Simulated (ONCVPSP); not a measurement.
Mo (Z = 42): ONCV pseudisation with PBE, scalar-relativistic reference atom.

Input for ONCVPSP 4.0.1:

```
# ATOM AND REFERENCE CONFIGURATION
# atsym  z   nc   nv     iexc    psfile
  Mo 42.00    8    2        4      upf
#
#   n    l    f
    1    0    2.00
    2    0    2.00
    2    1    6.00
    3    0    2.00
    3    1    6.00
    3    2   10.00
    4    0    2.00
    4    1    6.00
    4    2    5.50
    5    0    0.50
#
# PSEUDOPOTENTIAL AND OPTIMIZATION
# lmax
    2
#
#   l,   rc,      ep,       ncon, nbas, qcut
    0    2.55    0.00    3    6    3.10
    1    2.45    0.33    4    8    2.80
    2    2.25    0.00    5    9    8.10
#
# LOCAL POTENTIAL
# lloc, lpopt,  rc(5),   dvloc0
    4    4    1.95    0.00
#
# VANDERBILT-KLEINMAN-BYLANDER PROJECTORs
# l, nproj, debl
    0    1    0.60
    1    2    1.10
    2    3    1.60
#
# MODEL CORE CHARGE
# icmod, fcfact, rcfact
    0    0.00    0.00
#
# LOG DERIVATIVE ANALYSIS
# epsh1, epsh2, depsh
   -2.00    5.00    0.02
#
# OUTPUT GRID
# rlmax, drl
    6.00    0.01
#
# TEST CONFIGURATIONS
# ncnf
    4
# nvcnf
#   n    l    f
    2
    4    2    5.00
    5    0    1.00
#
    2
    4    2    5.00
    5    0    0.00
#
    2
    4    2    4.00
    5    0    0.00
#
    2
    4    2    2.00
    5    0    0.00
#
```

Command:

```bash
oncvpsp.x < Mo.dat > Mo.out
```

Output (shortened: citation, most of the input echo, consistency checks and plot data are left out):

```
ONCVPSP  (Optimized Norm-Conservinng Vanderbilt PSeudopotential)
scalar-relativistic version 4.0.1

#   n    l    f        energy (Ha)
    1    0    2.00    -7.2842831E+02
    2    0    2.00    -1.0283945E+02
    2    1    6.00    -9.1930169E+01
    3    0    2.00    -1.7467660E+01
    3    1    6.00    -1.3892349E+01
    3    2   10.00    -8.0759837E+00
    4    0    2.00    -2.3222814E+00
    4    1    6.00    -1.3739711E+00
    4    2    5.50    -1.0903461E-01
    5    0    0.50    -1.3759506E-01

Reference configufation results
  iterations    28
  all-electron total energy (Ha)   -4.04860905D+03

Begin loop to  construct optimized pseudo wave functions
and semi-local pseudopoentials for all angular momenta

Calculating optimized projector #   1

 for l=   0

    Fraction of norm inside rc  0.205568
    Optimizing pswf for qcut=   3.10 a_B^-1,  ecut=   4.81 Ha
    Residual kinetic energy error=  8.20D-06 Ha
 ERROR pspot:  first pseudo wave function has node,          program will stop
 ERROR pspot: try changing psp parameters for this l
```

The run stopped because the optimised pseudo-wave of the first projector has a node, so the radial equation cannot be inverted for a potential.

The run took about 0.41 s on one core of a shared server CPU.
